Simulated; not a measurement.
Es LXXV, 25 electrons, occupied as [Ar] 3d7.

All-electron calculation, Dirac Kohn-Sham, LB94 model potential, spin-unpolarised, spherical densities, finite nucleus; open shells fill j = l - 1/2 first; Fermi nuclear charge, rms radius 5.85 fm (estimated from 0.836 A^(1/3) + 0.57 fm). Program: a radial shooting solver on a logarithmic mesh with Libxc functionals.

Energy parts (hartree):
| part | energy |
|---|---|
| kinetic | 37309.2342 |
| electron-nucleus | -68564.9586 |
| Hartree | 3459.4367 |
(The LB94 potential has no energy functional, so no total or exchange-correlation energy is given.)

Orbitals (lengths in bohr, moments of r in powers of bohr; <r^-3> diverges for s and p1/2; r(max) is where P^2 peaks):
orbital  occ.  eigenvalue (hartree)  <1/r>  <r^-3>    r(max)       <r^4>
1s1/2       2             -5318.046  140.7       -  0.007059   1.306e-07
2s1/2       2             -1187.345  36.38       -   0.04312  0.00001669
2p1/2       2             -1158.310  36.47       -   0.02998   9.234e-06
2p3/2       4             -951.2521  24.98   47010   0.03986  0.00001983
3s1/2       2             -442.9771  13.53       -    0.1205   0.0005314
3p1/2       2             -430.3225  13.48       -    0.1106   0.0004349
3p3/2       4             -378.2598  10.39   13040    0.1290   0.0007275
3d3/2       4             -359.5814  10.27    2371   0.09769   0.0004298
3d5/2       3             -349.1154  9.701    1744    0.1025   0.0004952

The highest occupied level is 3d5/2 at -9499.9 eV. For comparison, the ionisation energy in NIST's Atomic Spectra Database is 9530 eV (theoretical). In exact Kohn-Sham theory the highest level is minus the ionisation energy, but local and semilocal functionals leave it too shallow, through self-interaction and a potential that decays too fast; potentials with the right tail come closer. Summed over all electrons, <r^2> = 0.2964 bohr^2, which gives a Langevin (diamagnetic) susceptibility term of -0.235 x 10^-6 cm^3/mol.

Beside tabulated values, note that spin-unpolarised runs miss the spin-polarisation part of the exchange energy of open shells.

Run time: the run behind this took 0.09 s of wall time on one thread (processor not recorded).
